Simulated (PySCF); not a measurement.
C$_{5}$H$_{11}$N$_{2}$, charge -1, singlet, at a GFN2-xTB geometry (a state made from the parent by changing its charge) (in this run its highest filled SCF level lies above zero, so its values depend strongly on the basis, on diffuse functions most of all). Base run: DF-R2SCAN/def2-SV(P) (PySCF).

Input for PySCF:
```python
from pyscf import gto, scf, dft

mol = gto.M(
    atom='''
C     2.546337    0.346137    0.041262
C     1.016597    0.598067   -0.136748
N     0.450947    1.496518   -0.705294
N     0.366023   -0.572764    0.637187
C    -1.038382   -0.795899    0.396700
C    -1.808569    0.447880    0.833869
C    -1.355729   -1.097813   -1.081089
H     2.786563    0.177225    1.092638
H     2.867836   -0.528404   -0.533832
H     3.096333    1.216327   -0.317245
H     0.890883   -1.420133    0.427377
H    -1.360630   -1.670354    1.006414
H    -1.354949    1.272739    0.275739
H    -1.672523    0.620047    1.899635
H    -2.872486    0.355566    0.613073
H    -2.426311   -1.233721   -1.239849
H    -1.000790   -0.247670   -1.659525
H    -0.834239   -1.998136   -1.411639
''',
    basis='def2-sv(p)',
    charge=-1,
    spin=0,
    verbose=4,
)

mf = dft.RKS(mol)
mf.xc = 'r2scan'
mf = mf.density_fit(auxbasis='def2-universal-jkfit')
mf.kernel()
mf.analyze()
```

The base run was repeated with changes; each row names its change, and settings that it needs were set with it.

```tsv
change	ΔE vs base (mEh)	grid points	electrons on the grid
base	0.000	206288	55.99999
grids.prune = off	0.000	324656	56.00000
grids.becke_scheme = stratmann	0.004	206288	55.99999
grids.level = 0	162.4	14376	55.98214
grids.level = 4	0.047	371584	56.00000
grids.atom_grid = (50, 194)	0.099	118752	55.99994
grids.level = 2	-0.302	137120	55.99998
grids.atom_grid = (99, 590)	0.003	583264	56.00000
grids.radi_method = delley	0.022	222560	55.99999
grids.prune = dft.gen_grid.sg1_prune	0.017	91696	55.99981
grids.prune = dft.gen_grid.treutler_prune	-0.002	177448	56.00000
```
